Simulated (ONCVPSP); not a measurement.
Cutoff test, Md (Z = 101), ONCV

ONCVPSP 4.0.1 input, shortened (lines: element, Z, core and valence counts, functional; n l f; lmax; l rc ep ncon nbas qcut; lloc lpopt rc5 dvloc0; l nproj debl; icmod fcfact rcfact), revPBE, scalar-relativistic:

```
  Md 101.00   12    6  -102130      upf
    1    0    2.00
    2    0    2.00
    2    1    6.00
    3    0    2.00
    3    1    6.00
    3    2   10.00
    4    0    2.00
    4    1    6.00
    4    2   10.00
    4    3   14.00
    5    0    2.00
    5    1    6.00
    5    2   10.00
    5    3   12.50
    6    0    2.00
    6    1    6.00
    6    2    0.50
    7    0    2.00
    3
    0    2.15    0.00    5    9    5.40
    1    2.60    0.00    3    6    6.30
    2    1.00    0.00    4    8   13.90
    3    1.20    0.00    4    9   13.30
    4    3    0.70    1.00
    0    2    3.10
    1    2    1.60
    2    2    1.60
    3    2    1.30
    1    0.40    0.00
```

Question: For each optimised wave give the share of its norm inside rc, the residual kinetic energy above qcut (Ha) and the cutoffs (Ha) for errors of 10, 1, 0.1 and 0.01 mHa per electron.

Answer:

| wave | norm inside rc | residual KE | 10 mHa | 1 mHa | 0.1 mHa | 0.01 mHa |
| --- | --- | --- | --- | --- | --- | --- |
| 6s | 0.979 | 9.6e-05 | 8.7 | 11.9 | 14.8 | 46.2 |
| 7s | 0.088 | 6.4e-05 | 5.7 | 11.0 | 14.1 | 33.6 |
| 6p | 0.954 | 1.6e-08 | 5.3 | 6.9 | 8.4 | 12.0 |
| p projector 2 | 0.122 | 8.4e-09 | 4.5 | 6.2 | 10.8 | 14.3 |
| 5d | 0.868 | 2.4e-06 | 52.6 | 62.3 | 69.9 | 76.7 |
| 6d | 0.015 | 8.0e-07 | 37.9 | 50.5 | 60.4 | 68.4 |
| 5f | 0.694 | 1.3e-05 | 62.4 | 73.0 | 81.2 | 91.5 |
| f projector 2 | 0.060 | 2.8e-06 | 52.3 | 66.0 | 76.3 | 84.7 |

The occupied waves need 73 Ha and 81 Ha for 1 and 0.1 mHa. Note: ghosts flagged at negative energy: s at -581.5 eV, p at -330.6 eV; GHOST(+) flagged for s at 95.3 eV. A true bound ghost makes a file unfit for plane-wave use. 2 of 4 tests not solved or not reliable.

The ONCVPSP run behind this took 8.1 s on one thread (processor not recorded).
